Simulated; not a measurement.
Reactions of CH5FO2Si, SMILES `CO[SiH](O)F`.

Isolated molecules relaxed with PBE0-D4/def2-TZVP; ΔE leaves out vibrations. CCSD(T)/CBS adds triple-zeta CCSD(T) − MP2 to the extrapolated MP2 energy (def2 sets, frozen cores). This one scheme is used for every species. For Ga, Ge outer-core shells are correlated without core-valence functions, which leaves a few kJ/mol of doubt a bond. Scalar relativity is left out up to krypton. Each species was taken in one conformer, which may not be the lowest.

(1) Order these by ΔE at CCSD(T)/CBS, lowest first. (Best estimate.)
A. `CO[SiH](O)F` + H₂S → `CO[SiH](F)S` + H₂O
B. `CO[SiH](O)F` + `C[NH][GeH3]` → `C[N]([GeH3])[SiH](O)F` + CH₃OH
C. `CO[SiH](O)F` + NH₃ → `CO[SiH](N)F` + H₂O
D. `CO[SiH](O)F` + H₂ → `O[SiH2]F` + CH₃OH
E. `CO[SiH](O)F` + `CNN` → `CNNC` + `O[SiH](O)F`
F. `CO[SiH](O)F` + `O[SiH3]` → `CO[SiH](F)O[SiH3]` + H₂O
G. `CO[SiH](O)F` + `[OH][Ga]([F])[SH]` → `C[O][Ga]([F])[SH]` + `O[SiH](O)F`

Largest T1 diagnostic: 0.014, for `[OH][Ga]([F])[SH]`.

## Answers

(1) E (-7.4 kcal/mol), F (-5.4 kcal/mol), G (+1.0 kcal/mol), B (+7.9 kcal/mol), C (+10.9 kcal/mol), A (+13.4 kcal/mol), D (+24.9 kcal/mol).

Wall-clock times of runs on species here: PBE0-D4/def2-TZVP vibrational analysis (15 runs), 0.15 s to 2.8 min each. They ran on 2 to 4 threads of various AMD EPYC and Intel Xeon processors (where recorded), plus one NVIDIA H100 GPU for one of the runs. Some shared hosts and GPUs; development build.
